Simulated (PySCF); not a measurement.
Method: delta-SCF UKS SCAN, pcX-2 on the ionised atom, pcseg-1 elsewhere, spin-free X2C in PySCF. Geometries: PBE0-D3(BJ)/def2-SVP; isolated species, one conformer each. Values against the vacuum level.

(1) Rank by computed C 1s binding energy, lowest first.
A. C2 in `[CH3:1][CH2:2][O:3][CH3:4]`
B. C6 in `[CH2:1]=[CH:2][CH2:3][AlH:4][CH2:5][CH3:6]`
C. C3 in `[CH2:1]=[CH:2][C:3]([F:4])([F:5])[C:6]([F:7])([F:8])[F:9]`
D. C4 in `[CH2:1]=[CH:2][AlH:3][CH:4]([CH3:5])[CH3:6]`

(2) Order these sites by rising Al 1s binding energy.
A. Aluminium in `C=C[CH2][AlH][CH2]C`
B. Aluminium in `[AlH2][CH2][SiH3]`
C. Aluminium in `C=[CH][AlH][CH](C)C`

## Answers

(1) D (289.52 eV), B (290.34 eV), A (292.09 eV), C (296.60 eV).

From the lowest up, the atoms are bonded to: 2 C, H and Al (289.52); C and 3 H (290.34); O, C and 2 H (292.09); 2 F and 2 C (296.60).

(2) A (1565.81 eV), C (1566.08 eV), B (1566.96 eV).

The highest is bonded to C and 2 H, the lowest to 2 C and H; the range is 1.15 eV.

Time and hardware: 5 timed runs behind this (inputs of 10 to 17 atoms) took 15 s to 5 min of wall time each (median 50 s), on one thread of various Arm Neoverse and Intel Xeon processors (where recorded). Some hosts were shared with other jobs.
